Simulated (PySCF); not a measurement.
**Peak assignment**

Atom-mapped SMILES (the numbers label the heavy atoms): `[SiH3:1][O:2][SiH:3]([O:4][SiH3:5])[CH:6]1[CH2:7][CH2:8]1` (H(Xn): hydrogen on atom n). Ha(C7), Ha(C8) are cis to Si3 on the ring; Hb(C7), Hb(C8) are trans to Si3 on the ring.

[PySCF 2.14.0 with density-fitted response routines: σ from GIAO-CAM-B3LYP/pcSseg-1; PBE0-D3(BJ)/def2-SVP geometry; in vacuum; relativity neglected; one computed conformer; equivalent nuclei averaged]

Scale: $^{13}$C (σref 182.45) and $^{1}$H (σref 31.33) against TMS (reference shieldings calculated alike).

Problem. Assign these signals to the numbered atoms. $^{13}$C{$^{1}$H} NMR (computed): δ 1.3, -2.0.

Solution. 
| δ (ppm) | atoms | environment | reason |
| --- | --- | --- | --- |
| 1.3 | C7/C8 | three-membered-ring carbon | carbons of three-membered rings are unusually shielded |
| -2.0 | C6 | three-membered-ring carbon | – |

Problem. Assign these signals to the numbered atoms. $^{1}$H NMR (300 MHz, computed): δ 4.99 (s, 6H), 4.76 (d, 1H), 0.59 (m, 2H), 0.38 (m, 2H), -0.46 (m, 1H).

Solution. 
4.99 → H(Si1)/H(Si5), hydrogen on a silicon bonded to O
4.76 → H(Si3), hydrogen on a silicon bonded to C, 2 O
0.59 → Hb(C7)/Hb(C8), hydrogen on a three-membered-ring carbon: cyclopropane-type protons are shielded by the ring
0.38 → Ha(C7)/Ha(C8), hydrogen on a three-membered-ring carbon
-0.46 → H(C6), hydrogen on a three-membered-ring carbon

Shifts are as computed, not scaled to solution data. Of 1309 compounds with measured shifts, 239 miss one by over three times the rms of a fit or turn the order of signals round; such compounds aren't used in these exercises. No couplings were computed; multiplicities are counted from neighbouring protons, with m where these are inequivalent, close in shift, in a saturated or five-membered ring or joined by F or P, and br s for small geminal =CH2 splittings.

The CAM-B3LYP/pcSseg-1 NMR shielding run behind this (20 atoms in its input) took 1.7 min (wall time) on one thread of Arm Neoverse N1, with a peak memory of 1.2 GiB. The host was shared with other jobs.
